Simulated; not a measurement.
A set of 12 reactions (ligand exchange), with CCSD(T)/CBS values in kJ/mol:

```tsv
reaction	ΔE
`[GeH3][Br]` + CH₃SH → `C[S][GeH3]` + HBr	34.1
`B[NH][Al]([CH3])[CH3]` + `OB(O)O` → `[CH3][Al]([CH3])[O]B(O)O` + `BN`	-66.0
`O=[CH][GeH2][AlH2]` + `O/C=N/[SiH3]` → `[AlH2][O]/C=N\[SiH3]` + `O=[CH][GeH3]`	-85.7
`C[SiH2][GeH2][OH]` + `O[SiH](O)O` → `[OH][GeH2][O][SiH](O)O` + `C[SiH3]`	-55.9
`[SiH3][O][SnH3]` + `N=[CH][SnH3]` → `[SiH3]/N=[CH]\[SnH3]` + `[OH][SnH3]`	72.5
`CBNBN` + `CNC` → `CBN(C)C` + `NBN`	-25.6
`C[O][Ge]([OH])([SiH3])[Cl]` + `NN` → `NN[SiH3]` + `C[O][GeH]([OH])[Cl]`	-17.0
`N#COBO` + `CC(=N)S` → `CC(=N)SBO` + `N#CO`	59.7
`O=C[O][SnH3]` + `C=N` → `C=[N][SnH3]` + `O=CO`	58.0
`NC[SiH2][AlH2]` + `O[SiH2][AlH2]` → `[AlH2][O][SiH2][AlH2]` + `NC[SiH3]`	-163.9
`NBC(F)F` + H₂S → `NBS` + `FCF`	-68.8
`B[SiH2]C(=N)O` + `N=C(N)F` → `BNC(=N)F` + `N=C(O)[SiH3]`	-161.9
```

Calculated with an electronic-structure code (gas phase, PBE0-D4/def2-TZVP geometries, no zero-point term in ΔE). CCSD(T)/CBS adds triple-zeta CCSD(T) − MP2 to the extrapolated MP2 energy (def2 sets, frozen cores). This one scheme is used for every species. Double bonds are as drawn, so ΔE can hold a change between cis and trans. DFT in def2-TZVPP. B3LYP here is the variant with VWN-RPA as its local correlation; programs differ in this. Elements past krypton have def2 core potentials. For Br, Ge, Sn outer-core shells are correlated without core-valence functions, which leaves a few kJ/mol of doubt a bond. Scalar relativity is left out up to krypton. Each species was taken in one conformer, which may not be the lowest.

Task: Give the mean, mean absolute and largest difference (level minus CCSD(T)/CBS, kJ/mol) for: PBE-D4, r2SCAN-D4, PBE0-D4, ωB97M-V, B2PLYP, PBE, r2SCAN, B3LYP, HF/def2-TZVPP, MP2/def2-TZVPP, SCS-MP2/def2-TZVPP, CCSD/def2-TZVPP, CCSD(T)/def2-TZVPP, SCS-MP2/def2-QZVPP. (Best estimate.)

Result: Computed: 
```
             level  mean  mean absolute  largest
            PBE-D4   3.6           10.5     23.6
         r2SCAN-D4   0.1            2.8     -7.0
           PBE0-D4   3.0            7.3     17.2
           ωB97M-V  -0.8            2.4     -4.5
            B2PLYP  -1.7            3.6     -7.8
               PBE   4.5            9.9     23.9
            r2SCAN   0.4            2.8      6.4
             B3LYP   0.5            3.6      7.7
     HF/def2-TZVPP  -0.8           13.7     23.1
    MP2/def2-TZVPP  -4.5            4.6     -9.9
SCS-MP2/def2-TZVPP  -3.8            5.9    -12.7
   CCSD/def2-TZVPP  -0.2            3.3     -6.0
CCSD(T)/def2-TZVPP  -0.8            1.4     -5.3
SCS-MP2/def2-QZVPP  -3.6            5.5    -13.1
```

The largest T1 diagnostic in the set is 0.017, for `O=C[O][SnH3]` (customary mark 0.02).

CCSD(T)/CBS is a level of theory with its own doubt, and the functionals carry their triple-zeta basis error, so these figures describe this set and don't rank the functionals.

Wall-clock times of runs on species here (2 to 15 atoms): PBE-D4/def2-TZVPP single point (48 runs), 0.2 to 7.5 s each on 2 to 4 threads, plus one NVIDIA H100 GPU for 3 of the runs; B97M-V/def2-TZVPP single point (38 runs), 0.55 to 17 s each on 2 to 4 threads; CCSD(T)/def2-QZVPP single point (11 runs), 6.5 s to 8 min each on 2 to 4 threads, plus one NVIDIA H100 GPU for 2 of the runs; PBE0-D4/def2-TZVP vibrational analysis (38 runs), 2.9 s to 5.6 min each on 2 to 4 threads, plus one NVIDIA H100 GPU for one of the runs. They ran on various AMD EPYC, Arm Neoverse and Intel Xeon processors (where recorded). Some hosts and some GPUs were shared, so the times are rough. The program was a development build.
